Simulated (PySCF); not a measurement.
A PySCF script (with the pyscf-properties extension) for the NMR shieldings of `C#C[CH2][GaH2]`, C3H5Ga, on a GFN2-xTB geometry:

```python
import basis_set_exchange as bse
import numpy as np
from pyscf import gto, dft
from pyscf.prop import nmr

atoms = """
C    -2.184609    0.054898   -0.054127
C    -1.083395   -0.388032    0.125679
C     0.272088   -0.844631    0.322612
Ga    1.442990    0.773710   -0.145882
H    -3.175088    0.372701   -0.193052
H     0.420253   -1.164765    1.361704
H     0.485617   -1.701820   -0.328405
H     3.033422    0.768917   -0.072028
H     0.802283    2.135016   -0.614440
"""
names = dict.fromkeys(["C", "Ga", "H"], "pcSseg-1")
basis = {el: gto.basis.parse(bse.get_basis(n, elements=[el], fmt="nwchem")) for el, n in names.items()}
mol = gto.M(atom=atoms, basis=basis, charge=0, verbose=0)
mf = dft.RKS(mol, xc="PBE0")
mf.grids.level = 2
mf.grids.alignment = dft.numint.BLKSIZE   # the property module wants whole blocks of grid points
mf.conv_tol = 1e-9
mf.kernel()

calc = nmr.RKS(mf)   # GIAO
C = mf.mo_coeff
Co = C[:, mf.mo_occ > 0]
resp = mf.gen_response(singlet=True, hermi=2)
def vind(x):   # induced exchange potential for any number of trial vectors
    d = np.einsum("pi,xij,qj->xpq", C, 2 * x.reshape(-1, C.shape[1], Co.shape[1]), Co, optimize=True)
    return np.einsum("xpq,pi,qj->xij", resp(d - d.transpose(0, 2, 1)), C, Co, optimize=True).ravel()
mo1, _ = nmr.rhf.solve_mo1(calc, with_cphf=vind)
sigma = calc.kernel(mo1)
for i, s in enumerate(sigma):   # ppm
    print("%2d %-2s %9.2f" % (i, mol.atom_pure_symbol(i), np.trace(s) / 3))
```

Problem. What does it print?

Solution. 
```
 0 C     114.11
 1 C      97.19
 2 C     175.98
 3 Ga   1110.27
 4 H      30.22
 5 H      29.62
 6 H      29.63
 7 H      24.64
 8 H      24.87
```

These numbers come from an equivalent density-fitted implementation of the same equations, which agrees with the script to about 0.01 ppm for H and up to a few tenths of a ppm for heavy atoms, so last digits may differ.

Relativistic effects, spin–orbit coupling among them, are left out; they matter for Ga and for the light atoms bonded to it.

Size and cost of the density-fitted run: 117 basis functions, 16 s wall time on 1 thread of an Arm Neoverse N1, shared host; peak memory 0.53 GiB.
